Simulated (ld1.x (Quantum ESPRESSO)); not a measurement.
## lawrencium: TM pseudisation with PBEsol, scalar-relativistic reference atom.

- Element: Lr
- Generator: ld1.x (Quantum ESPRESSO) 7.5
- Type: norm-conserving Troullier–Martins (Kleinman–Bylander form)
- Functional: PBEsol
- Relativity: scalar-relativistic
- Frozen core: [Xe] 4f14 5d10
- Valence charge: 25
- Reference configuration: 5f14 6s2 6p6 6d0 7s1 7p0 (charge +2)
- Partial waves: 6s (bound): rc 1.45 bohr; 6d (bound, empty): rc 2.45 bohr; 5f (bound): rc 1.00 bohr; 6p (bound): rc 1.40 bohr
- Local potential: the p channel
- Core correction: a·sin(br)/r model core inside 0.70 bohr

Occupied shells without a wave of their own: 7s. They enter only through the test configuration that unscreens the potential, and ld1.x also counts them in the model core charge.

All-electron outer shells of the reference configuration (PBEsol, scalar-relativistic, ld1.x):

```tsv
shell	level (eV)	outermost node (bohr)	outermost maximum (bohr)
5p	-335.72	0.34	0.58
5d	-174.47	0.36	0.64
6s	-87.73	0.62	1.07
6p	-46.27	0.72	1.32
5f	-28.26	0.35	0.76
7s	-18.25	1.39	2.66
6d	-15.53	0.86	1.92
7p	-11.47	1.79	3.59
```

(1) Estimate the cutoffs (Ry, on a coarse ladder) from which the occupation-weighted sum of valence levels, in a spherical-Bessel basis at the reference potential, stays within 10 and 1 mRy of its value at 400 Ry.

(2) Does the potential have ghost states?

(3) Which valence shell sets the plane-wave cutoff?

Answers

(1) 230 Ry and over 300 Ry.

(2) No extra level below or beside the all-electron valence levels (s, d, f, p tested).

(3) 5f: its level needs 230 Ry to come within 1 mRy, against 120 Ry for 6s.

Its largest configuration-test error is -355 meV (5f14 6s2 6p6 6d0 7s0 7p0). 5 of 7 tests not solved or not reliable. Not counted: 5f14 6s2 6p6 6d0 7s0 7p3 (pseudo-atom not self-consistent, printed error -5941 eV); 5f14 6s2 6p6 6d0 7s2 7p1 (solver errors, printed error -37.6 eV); 5f14 6s2 6p6 6d0.5 7s1.5 7p1 (solver errors, printed error -26.0 eV); 2 more.

ld1.x takes every shell without a wave as core, so the model core holds the 7s electrons as well and exchange and correlation see them twice. This cancels in the reference configuration, but the file is broken for other ones, and its errors say nothing about a proper core correction.

Timing: the calculation behind this needed 4.3 s on one thread (processor not recorded).
